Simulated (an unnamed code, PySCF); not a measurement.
Gas-phase reaction 2 R1 → P1, each structure at its B3LYP-D3(BJ)/def2-SVP stationary point, reached from a drawn start (curvature not checked).
R1, H3O3Sn (SMILES [OH][Sn]([OH])[OH]) (charge 0, multiplicity 2):
```xyz
7

O     -1.07593    -1.21770    -0.87531
Sn    -0.36549    -0.12064     0.65963
O     -0.45773     1.78792     0.01738
O      1.60406    -0.54462     0.72885
H     -1.77430    -0.74073    -1.35094
H      0.29752     2.30205     0.34407
H      1.77187    -1.46629     0.47633
```
P1, H6O6Sn2 (charge 0, multiplicity 1, Z-matrix in Å and degrees):
```
Sn
O 1 1.9905
H 2 0.9695 1 110.26
O 1 1.9906 2 106.74 3 118.18
H 4 0.9696 1 110.23 2 3.50
O 1 1.9907 2 106.65 3 4.31
H 6 0.9696 1 110.27 2 118.72
Sn 1 2.7908 2 112.16 3 -118.91
O 8 1.9906 1 112.12 2 -179.78
H 9 0.9695 8 110.25 1 119.04
O 8 1.9906 9 106.78 10 -117.97
H 11 0.9696 8 110.25 9 -3.84
O 8 1.9906 9 106.70 10 -4.09
H 13 0.9696 8 110.27 9 -118.64
```

P less R. No zero-point or thermal terms; singlets are restricted closed shells; open shells are unrestricted; no spin–orbit coupling. One arrangement of each flexible species, with no search for the lowest.

Correlated levels freeze the cores. In cc and def2 sets filled d and f shells under p-block atoms count as core.

The values were computed with the unnamed code; PySCF for the D3/D4 terms. All values are computed, each at the level named. Elements past Kr take the def2 small-core potentials, without spin–orbit coupling.

```tsv
level	reaction energy (kcal/mol)
HF/def2-SVPD	-42.28
HF/def2-QZVPPD	-43.48
PBE/def2-TZVPPD	-42.50
PBE-D4/def2-TZVPPD	-44.93
r2SCAN/def2-TZVPPD	-45.89
B3LYP/def2-TZVPPD	-42.82
B3LYP-D4/def2-TZVPPD	-46.60
MP2/def2-TZVPPD	-55.07
SCS-MP2/def2-SVPD	…
```

Task: Fill in the missing entries.

Result: 
- SCS-MP2/def2-SVPD, reaction energy (kcal/mol): -53.01
